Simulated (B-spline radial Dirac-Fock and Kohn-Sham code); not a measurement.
**Auger decay of the 3d5/2 hole in Bk³⁺**

System: the Bk³⁺ ion, [Rn] 5f8, inside a Watson sphere of charge -3 and radius 1.8 Å (a model of the Madelung potential; inside it an electron's potential energy is raised by 24.0 eV).

These are calculated numbers from a radial atomic solver; the model is independent-particle rates on relativistic LDA orbitals of the hole state (multipoles up to L = 3, Coulomb Auger matrix elements, transition energies from Dirac-Fock). Kinetic energies are configuration averages from the vacuum level; the two-hole energies are estimated from single-hole states.

```
transition  kinetic energy (eV)  width (meV)  share (%)
   M5-N1N5               1420.3          125        3.1
   M5-N2N5               1605.3          126        3.1
   M5-N1N7               1822.8         72.5        1.8
   M5-N3N5               1924.7          178        4.4
   M5-N2N7               2008.9         47.7        1.2
   M5-N4N5               2215.5          259        6.4
   M5-N5N5               2273.3          284        7.0
   M5-N4N7               2619.6          160        3.9
   M5-N5N6               2661.9          249        6.1
   M5-N5N7               2679.5          404       10.0
   M5-N5O4               3057.5         51.8        1.3
   M5-N6N7               3065.3          722       17.8
   M5-N5O5               3070.1         95.1        2.3
   M5-N7N7               3081.4          491       12.1
   M5-N7O5               3475.1         62.9        1.6
   M5-N7O7               3602.0         52.7        1.3
```

The listed channels hold 83 % of the non-radiative rate. Summed by principal shells, of 4.05 eV in all: MNN 80.5 %, MNO 17.7 %, MOO 1.1 %, MNP 0.7 %.
